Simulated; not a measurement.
Calculated with an electronic-structure code (gas phase, PBE0-D4/def2-TZVP geometries, no zero-point term in ΔE). CCSD(T)/CBS adds triple-zeta CCSD(T) − MP2 to the extrapolated MP2 energy (def2 sets, frozen cores). Functionals use def2-TZVPP.

Reaction (isomerisation): `F[C@@H]1CO[C@@H](F)C1` → `F[C@@H]1CCO[C@H]1F`

`F[C@@H]1CO[C@@H](F)C1`:

Cartesian coordinates in Å:
```
F -2.007 0.022 0.789
C -0.704 0.488 0.688
C -0.455 1.021 -0.707
O -0.006 -0.102 -1.454
C 0.787 -0.865 -0.631
F 2.101 -0.415 -0.693
C 0.271 -0.678 0.793
H -0.575 1.244 1.465
H -1.362 1.406 -1.172
H 0.313 1.803 -0.692
H 0.795 -1.889 -1.006
H 1.101 -0.474 1.470
H -0.259 -1.561 1.150
```

`F[C@@H]1CCO[C@H]1F`:

```xyz
13

F     1.448    0.018    1.413
C     0.252    0.499    0.911
C    -0.661   -0.648    0.537
C    -0.151   -1.045   -0.846
O     0.583    0.085   -1.340
C     0.522    1.119   -0.450
F    -0.549    1.954   -0.742
H    -0.162    1.206    1.629
H    -1.688   -0.283    0.490
H    -0.607   -1.455    1.267
H    -0.958   -1.276   -1.543
H     0.538   -1.892   -0.809
H     1.432    1.718   -0.515
```

| species | revPBE-D4 energy (Eh) |
| --- | --- |
| `F[C@@H]1CO[C@@H](F)C1` | -431.01215 |
| `F[C@@H]1CCO[C@H]1F` | -431.01110 |

Problem. Work out ΔE.

Solution. ΔE = (-431.01110) − (-431.01215) = 0.00105 Eh = +2.8 kJ/mol. CCSD(T)/CBS gives +2.8 kJ/mol.

Largest T1 diagnostic among the species: 0.012.

Leaving LDA and LC-ωPBE aside and taking each functional with its dispersion term where it has one, the values, not all of them listed here, spread over 1.0 kJ/mol, from r2SCAN-D4 to PBE-D4. At CCSD(T), def2-SVP lies −6.8 kJ/mol from the extrapolated value and def2-TZVPP −1.1 kJ/mol.

Wall-clock times of runs on species here (13 atoms): revPBE-D4/def2-TZVPP single point (2 runs), 1.1 to 3.3 s each; PBE0-D4/def2-TZVPP single point (2 runs), 1.6 to 4.6 s each; CCSD(T)/def2-SVP single point (2 runs), 6.5 to 15 s each; CCSD(T)/def2-TZVPP single point (2 runs), 5.5 to 12 min each. They ran on 4 threads of AMD EPYC 9R45 or Intel Xeon Platinum 8259CL. The hosts were shared, so the times are rough. The program was a development build.
